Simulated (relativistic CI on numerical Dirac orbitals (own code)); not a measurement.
## Fr¹²⁺: computed level list

Computed by Dirac-Coulomb-Breit CI, orbitals from a KLI potential per configuration, QED by a radiative potential, unscaled Slater integrals (own radial code, finite nucleus).

Configurations in the expansion (outside the closed core [Kr] 4d10 4f14): 5s²5p⁶5d⁷, 5s²5p⁶5d⁶5f, 5s²5p⁶5d⁶6s, 5s²5p⁵5d⁸, 5s²5p⁶5d⁶6p, 5s²5p⁶5d⁵6s², 5s²5p⁴5d⁹, 5s²5p⁶5d⁶5g, 5s²5p⁶5d⁵6s6p, 5s5p⁶5d⁸, 5s²5p⁶5d⁶6d, 5s²5p⁶5d⁵6p², 5s²5p⁶5d⁶7s, 5s²5p⁶5d⁶7p, 5s²5p⁵5d⁷6s, 5p⁶5d⁹. Levels of other configurations are missing.

The lowest level is 5s²5p⁶5d⁷ ⁴F9/2, with 70 % of that term; Hund's rules for 5s²5p⁶5d⁷ give ⁴F with J = 9/2, in agreement.

| No. | Configuration | Term | J | E (eV) | % | Next component (%) | Landé g | jj configuration (%) |
| --- | --- | --- | --- | --- | --- | --- | --- | --- |
| 1 | 5s²5p⁶5d⁷ | ⁴F | 9/2 | 0.0000 | 70 | 27 ²G | 1.261 | 5d5/2^3 (94) |
| 2 | 5s²5p⁶5d⁷ | ²P | 3/2 | 2.0205 | 48 | 25 ²D | 1.218 | 5d5/2^3 (97) |
| 3 | 5s²5p⁶5d⁷ | ²D | 5/2 | 2.9281 | 45 | 25 ⁴P | 1.239 | 5d5/2^3 (88) |
| 4 | 5s²5p⁶5d⁷ | ⁴F | 7/2 | 4.9113 | 91 | 8 ²G | 1.207 | 5d3/2^3 5d5/2^4 (97) |
| 5 | 5s²5p⁶5d⁷ | ⁴F | 3/2 | 6.4593 | 40 | 33 ⁴P | 0.963 | 5d3/2^3 5d5/2^4 (96) |
| 6 | 5s²5p⁶5d⁷ | ²G | 9/2 | 6.6724 | 41 | 33 ²H | 1.103 | 5d3/2^3 5d5/2^4 (93) |
| 7 | 5s²5p⁶5d⁷ | ⁴P | 5/2 | 6.7611 | 60 | 30 ⁴F | 1.386 | 5d3/2^3 5d5/2^4 (91) |
| 8 | 5s²5p⁶5d⁷ | ⁴P | 1/2 | 7.2263 | 56 | 44 ²P | 1.783 | 5d3/2^3 5d5/2^4 (99) |
| 9 | 5s²5p⁶5d⁷ | ²H | 11/2 | 8.3091 | 100 |  | 1.090 | 5d3/2^3 5d5/2^4 (100) |
| 10 | 5s²5p⁶5d⁷ | ²G | 7/2 | 8.8461 | 61 | 35 ²F | 0.990 | 5d3/2^3 5d5/2^4 (90) |
| 11 | 5s²5p⁶5d⁷ | ²F | 5/2 | 10.0230 | 73 | 23 ²D | 0.954 | 5d3/2^3 5d5/2^4 (91) |
| 12 | 5s²5p⁶5d⁷ | ⁴F | 5/2 | 11.5465 | 47 | 45 ²D | 1.138 | 5d3/2^2 5d5/2^5 (92) |
| 13 | 5s²5p⁶5d⁷ | ⁴F | 3/2 | 11.6593 | 37 | 33 ⁴P | 1.017 | 5d3/2^2 5d5/2^5 (78) |
| 14 | 5s²5p⁶5d⁷ | ²P | 1/2 | 12.9274 | 56 | 44 ⁴P | 1.551 | 5d3/2^2 5d5/2^5 (99) |
| 15 | 5s²5p⁶5d⁷ | ²D | 3/2 | 12.9594 | 69 | 22 ²P | 0.991 | 5d3/2^3 5d5/2^4 (77) |
| 16 | 5s²5p⁶5d⁷ | ²H | 9/2 | 13.3846 | 64 | 32 ²G | 0.987 | 5d3/2^2 5d5/2^5 (98) |
| 17 | 5s²5p⁶5d⁷ | ²F | 7/2 | 14.0838 | 63 | 30 ²G | 1.070 | 5d3/2^2 5d5/2^5 (87) |
| 18 | 5s²5p⁶5d⁷ | ²D | 5/2 | 18.1705 | 77 | 17 ²F | 1.164 | 5d3/2^2 5d5/2^5 (94) |
| 19 | 5s²5p⁶5d⁷ | ²D | 3/2 | 19.1408 | 63 | 16 ⁴F | 0.872 | 5d3/2 5d5/2^6 (91) |
| 20 | 5s²5p⁶5d⁶6s | ⁶D | 9/2 | 54.8731 | 59 | 30 ⁴F | 1.441 | 5d5/2^2 6s (80) |
| 21 | 5s²5p⁶5d⁶6s | ⁴P | 5/2 | 56.6878 | 41 | 30 ⁶D | 1.520 | 5d5/2^2 6s (82) |
| 22 | 5s²5p⁶5d⁶6s | ⁴D | 7/2 | 56.6900 | 26 | 21 ⁶D | 1.268 | 5d5/2^2 6s (83) |
| 23 | 5s²5p⁶5d⁶6s | ⁶D | 3/2 | 57.7008 | 24 | 21 ²P | 1.359 | 5d5/2^2 6s (80) |
| 24 | 5s²5p⁶5d⁶6s | ⁶D | 1/2 | 59.0978 | 48 | 32 ⁴P | 2.770 | 5d5/2^2 6s (51) |
| 25 | 5s²5p⁶5d⁶6s | ⁶D | 7/2 | 59.2727 | 62 | 16 ⁴D | 1.434 | 5d3/2^3 5d5/2^3 6s (75) |
| 26 | 5s²5p⁶5d⁶6s | ⁶D | 9/2 | 60.5375 | 27 | 22 ⁴G | 1.223 | 5d3/2^3 5d5/2^3 6s (78) |
| 27 | 5s²5p⁶5d⁶6s | ⁶D | 3/2 | 60.7653 | 40 | 17 ⁴D | 1.463 | 5d3/2^3 5d5/2^3 6s (75) |
| 28 | 5s²5p⁶5d⁶6s | ⁴D | 5/2 | 61.0320 | 45 | 21 ⁶D | 1.327 | 5d3/2^3 5d5/2^3 6s (85) |
| 29 | 5s²5p⁶5d⁶6s | ⁴D | 7/2 | 61.5998 | 42 | 26 ⁴H | 1.078 | 5d3/2^3 5d5/2^3 6s (96) |
| 30 | 5s²5p⁶5d⁶6s | ⁴D | 1/2 | 61.7728 | 53 | 25 ²P | 0.755 | 5d3/2^3 5d5/2^3 6s (77) |

Energies count from the lowest computed level. Filled j subshells are mostly left out of the jj labels.

The mean weight of the leading LS term, summed over parents, in these 30 levels is 54 %, and that of the leading jj configuration (from the same eigenvectors) 87 %, so jj coupling describes them better and the LS labels are nominal.

At this charge energies of transitions that change n are usually good to better than 1 %, and those within a shell (Δn = 0) to a few per cent. Terms inside the open d or f shell come out 10 to 20 % too wide with unscaled integrals. Levels and lines within the n = 5 or 6 shells can be off by up to 10 % or somewhat more, and those that change n by about 2 %, since core polarisation is missing.

LS names give the leading component of a level, which can be under half, so a name can repeat, a term be missing and a line seem to break the LS rules.

Cost: the run behind this needed 2.3 s on one thread (processor not recorded).
